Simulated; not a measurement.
Series CpMo(NO)2X: PBE-D4/def2-SVP single points on relaxed structures, gas phase. Core potentials for Mo, no spin–orbit coupling. Binding counts from free atoms in the multiplicity of their measured ground term, without zero-point energy. Singlets are spin-restricted. The structures are stationary points that may keep the symmetry of their start. Remarks come from the PBE and PBE0 runs and from stability tests at other levels; not every state was tested.

```csv
species,atoms,state,geometry,HOMO (eV),LUMO (eV),gap (eV),binding per atom (eV),point group (within 0.1 Å),remarks
MoCp(NO)2F (C5H5FMoN2O2),16,singlet,PBE-D4/def2-SVP,-5.16,-3.76,1.40,5.07,Cs,restricted SCF unstable in HF
MoCp(NO)2(CN) (C6H5MoN3O2),17,singlet,PBE-D4/def2-SVP,-5.84,-4.26,1.58,5.24,Cs,restricted SCF unstable in HF
```

Problem. Estimate the rows for MoCp(NO)2H (C5H6MoN2O2) (singlet, PBE0-D4/def2-SVP geometry).

Solution. 
| species | atoms | state | geometry | HOMO (eV) | LUMO (eV) | gap (eV) | binding per atom (eV) | point group (within 0.1 Å) |
| --- | --- | --- | --- | --- | --- | --- | --- | --- |
| MoCp(NO)2H (C5H6MoN2O2) | 16 | singlet | PBE0-D4/def2-SVP | -5.21 | -3.50 | 1.72 | 4.93 | Cs |

The gap (eV) runs from 1.40 (MoCp(NO)2F) to 1.72 (MoCp(NO)2H).

Cost: 9 of the runs behind this (inputs of 16 to 17 atoms) took 3.2 to 42 s of wall time each (median 6 s), on 2 to 4 threads of AMD EPYC 7R13 or Arm Neoverse V2, plus one NVIDIA H100 GPU for 4 of the runs. The hosts and some GPUs were shared with other jobs. The program was a development build.
